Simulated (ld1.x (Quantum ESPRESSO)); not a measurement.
# Configuration tests for Cr (Z = 24) (PAW)

- Element: chromium
- Generator: ld1.x (Quantum ESPRESSO) 7.5
- Type: PAW
- Functional: PBE
- Relativity: fully relativistic
- Frozen core: [Ne]
- Valence charge: 14
- Reference configuration: 3s2 3p6 3d5 4s0.75 4p0.25
- Partial waves: 3s (bound): rcut 1.50, rcutus 1.85 bohr; 4s (bound): rcut 1.50, rcutus 1.85 bohr; 3p (bound): rcut 1.35, rcutus 1.60 bohr; 4p (bound): rcut 1.35, rcutus 1.60 bohr; 3d (bound): rcut 1.15, rcutus 1.30 bohr; 3d channel at 2.05 Ry: rcut 1.15, rcutus 1.30 bohr
- Local potential: all-electron potential smoothed inside 1.05 bohr (lloc = -1)
- Core correction: Bessel-smoothed model core, default radius (core density twice the valence density)
- Augmentation charge: PSQ, inside the norm-conserving radii

Open shells are filled in proportion to 2j + 1 (rel_dist='average').

Energies are relative to the spin-unpolarised reference configuration 3s2 3p6 3d5 4s0.75 4p0.25; without spin polarisation the order of configurations can differ from experiment. Not all tests gave a result: test run stopped at test 4 of 7 (negative rho).

| valence configuration | charge | ΔE all-electron (eV) | error AE − PS (meV) |
| --- | --- | --- | --- |
| 3s2 3p6 3d5 4s1 4p0 | 0 | -0.760 | +0.1 |
| 3s2 3p6 3d5 4s0 4p0 | +1 | 6.141 | +1.4 |
| 3s2 3p6 3d4 4s0 4p0 | +2 | 22.194 | +5.4 |

Levels in the configuration 3s2 3p6 3d4 4s0 4p0:

```
   level  all-electron (eV)  pseudo (eV)
3s j=1/2            -95.131      -95.092
3p j=1/2            -67.140      -67.100
3p j=3/2            -66.108      -66.069
3d j=3/2            -22.913      -22.887
3d j=5/2            -22.818      -22.793
```

The ghost test of this file was not conclusive.

Time and hardware: the calculation behind this took 2.2 s of wall time on one thread (processor not recorded).
